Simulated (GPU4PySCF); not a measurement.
C12F4N4, SMILES N#CC(C#N)=c1c(F)c(F)c(=C(C#N)C#N)c(F)c1F. Heavy atoms are numbered as in [N:1]#[C:2][C:3]([C:4]#[N:5])=[c:6]1[c:7]([F:8])[c:9]([F:10])[c:11](=[C:12]([C:13]#[N:14])[C:15]#[N:16])[c:17]([F:18])[c:19]1[F:20].

Coordinates come from a PBE0-D3(BJ)/def2-TZVP optimisation.

All values below come from PBE/def2-TZVPD run with GPU4PySCF.

Mulliken values depend strongly on the basis, most of all with diffuse functions as here. ESP charges are fitted to the potential on shells at 1.4 to 2.0 van der Waals radii. Atomic charges (e), one atom of each kind:

```tsv
atom	ESP fit	Mulliken	IAO	RESP (one stage)	meta-Löwdin
N1	-0.38	-0.14	-0.17	-0.37	-0.15
C2	0.37	-0.18	0.14	0.35	0.11
C3	-0.04	0.49	-0.06	-0.01	-0.04
C6	-0.10	0.36	-0.01	-0.06	-0.01
C7	0.15	0.12	0.26	0.13	0.25
F8	-0.07	-0.23	-0.20	-0.06	-0.19
```
